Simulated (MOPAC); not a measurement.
MOPAC input (PM3):

```
PM3 FORCE THERMO(298,298) PRECISE LET CHARGE=-1 GEO-OK AUX(PRECISION=9) THREADS=1
HSe

Se    0.00000000 1    0.00000000 1   -0.02123303 1
H     0.00000000 1    0.00000000 1    1.41506225 1
```

From the last part of the output:

```
     H    2   1.318275   1.318296

          HEAT OF FORMATION =     -13.621681 KCALS/MOLE

          ZERO POINT ENERGY       2.144 KCAL/MOL

           NORMAL COORDINATE ANALYSIS (Total motion = 1 Angstrom)

   Root No.       1

                 1 Sig

                1499.4

           1   -0.0126
           2    0.0000
           3    0.0000
           4    0.9874
           5   -0.0000
           6   -0.0000

           MASS-WEIGHTED COORDINATE ANALYSIS (NORMAL COORDINATES)

   Root No.       1

                 1 Sig

                1499.4

           1   -0.1123
           2    0.0000
           3    0.0000
           4    0.9937
           5   -0.0000
           6   -0.0000

          DESCRIPTION OF VIBRATIONS

 VIBRATION          1    1Sig        ATOM PAIR     ENERGY CONTRIBUTION    RADIAL
 FREQUENCY          1499.42         Se1 -- H 2        +100.0% (100.0%)    100.0%
 TRANSITION DIPOLE   0.2367
 TRAVEL (Ang.)       0.2126
 REDUCED MASS        0.9952
 EFFECTIVE MASS      1.2172
 FORCE CONSTANT      1.3183

      SYMMETRY NUMBER FOR POINT-GROUP C*v =  1

          SYSTEM IS A GROUND STATE

 HSe

          MOLECULE IS LINEAR

          THERE ARE  1 GENUINE VIBRATIONS IN THIS SYSTEM
          THIS THERMODYNAMICS CALCULATION IS LIMITED TO
          MOLECULES WHICH HAVE NO INTERNAL ROTATIONS

                    CALCULATED THERMODYNAMIC PROPERTIES
                                          *
   TEMP. (K)   PARTITION FUNCTION   H.O.F.    ENTHALPY  HEAT CAPACITY ENTROPY
                                   KCAL/MOL   CAL/MOLE    CAL/K/MOL  CAL/K/MOL

 298.00  VIB.     0.1001D+01                     3.0793     0.0749     0.0118
         ROT.     0.2522D+02                   592.1869     1.9872     8.4015
         INT.     0.2524D+02                   595.2662     2.0621     8.4133
         TRA.     0.6914D+27                  1480.4672     4.9680    39.0494
         TOT.                      -13.622    2075.7334     7.0301    47.4627

   *: NOTE: HEATS OF FORMATION ARE RELATIVE TO THE
            ELEMENTS IN THEIR STANDARD STATE AT 298K
              (=  Standard Enthalpy of Formation).

            Hvib:  Zero-point energy is not included.
                   frequencies of less than zero cm-1 are not included.
            Hrot = (3/2)RT
            Htra = (3/2)RT + pV = (5/2)RT

            Heat capacity is Cp, not Cv

          For more information, see: HTTP://OpenMOPAC.net/Manual/thermochemistry.html

           FORCE CONSTANT IN CARTESIAN COORDINATES (Millidynes/A)

    ATOM   CHEMICAL       X               Y               Z
   NUMBER   SYMBOL  FORCE CONSTANT  FORCE CONSTANT  FORCE CONSTANT

      1      Se        1.318275       -0.000372       -0.000372
      2       H        1.318275       -0.000372       -0.000372

 **********************
 *                    *
 * JOB ENDED NORMALLY *
 *                    *
 **********************

 == MOPAC DONE ==
```

The dipole moment of an ion depends on the origin.
